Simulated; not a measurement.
Reactions of `O[SiH2]OC[SiH3]`.

Program: an electronic-structure code. Geometries: PBE0-D4/def2-TZVP. ΔE: electronic, gas phase. CCSD(T)/CBS adds triple-zeta CCSD(T) − MP2 to the extrapolated MP2 energy (def2 sets, frozen cores). This one scheme is used for every species, atoms too. DFT in def2-TZVPP. Open shells (•) are unrestricted, without spin–orbit coupling. Spin–orbit coupling would lower the free atoms: a little for C, O, Si. def2 core potentials past Kr. For Sn outer-core shells are correlated without core-valence functions, so the limit isn't a true one: a few kJ/mol of doubt a bond, and 10 to 20 or more in all where bonds break to atoms. Each species was taken in one conformer, which may not be the lowest.

| reaction | CCSD(T)/CBS(def2) (eV) |
| --- | --- |
| `O[SiH2]OC[SiH3]` + H–F → `O[SiH2]OCF` + SiH₄ | ? |
| `O[SiH2]OC[SiH3]` → C• + 8 H• + 2 O• + 2 Si• | 47.53 |
| `O[SiH2]OC[SiH3]` → `C[SiH2][SiH](O)O` | -1.10 |
| `O[SiH2]OC[SiH3]` + `N[SiH2]CCl` → `N[SiH2]OC[SiH3]` + `O[SiH2]CCl` | ? |
| `O[SiH2]OC[SiH3]` + H₂S → `O[SiH2]OCS` + SiH₄ | 0.10 |
| `O[SiH2]OC[SiH3]` + `[F][SnH]([F])[F]` → `[F][SnH]([F])[SiH3]` + `O[SiH2]OCF` | 0.45 |
| `O[SiH2]OC[SiH3]` + `Cl[SiH2][SnH3]` → `O[SiH2][SiH2]Cl` + `[SiH3]C[O][SnH3]` | 1.23 |
| `O[SiH2]OC[SiH3]` + `O[CH2][SnH2][Cl]` → `O[SiH2][SnH2][Cl]` + `OCOC[SiH3]` | ? |
| `O[SiH2]OC[SiH3]` + NH₃ → `N[SiH2]OC[SiH3]` + H₂O | 0.39 |
| `O[SiH2]OC[SiH3]` → `[CH2][SiH3]`• + `[O][SiH2]O`• | 4.03 |

Question: Fill in the missing values. (Best estimate.)

Answer: The calculation gave: `O[SiH2]OC[SiH3]` + H–F → `O[SiH2]OCF` + SiH₄: +0.30 eV; `O[SiH2]OC[SiH3]` + `N[SiH2]CCl` → `N[SiH2]OC[SiH3]` + `O[SiH2]CCl`: -0.04 eV; `O[SiH2]OC[SiH3]` + `O[CH2][SnH2][Cl]` → `O[SiH2][SnH2][Cl]` + `OCOC[SiH3]`: +0.89 eV.

Largest T1 diagnostic: 0.019, for `[O][SiH2]O`•.

Wall-clock times of runs on species here (2 to 14 atoms): PBE0-D4/def2-TZVPP single point (22 runs), 0.15 to 8.5 s each on 2 to 4 threads, plus one NVIDIA H100 GPU for one of the runs; CCSD(T)/def2-TZVPP single point (22 runs), 0.25 s to 8.6 min each on 2 to 4 threads, plus one NVIDIA H100 GPU for one of the runs. They ran on various AMD EPYC, Arm Neoverse and Intel Xeon processors (where recorded). Some hosts and some GPUs were shared with other jobs. The program was a development build.
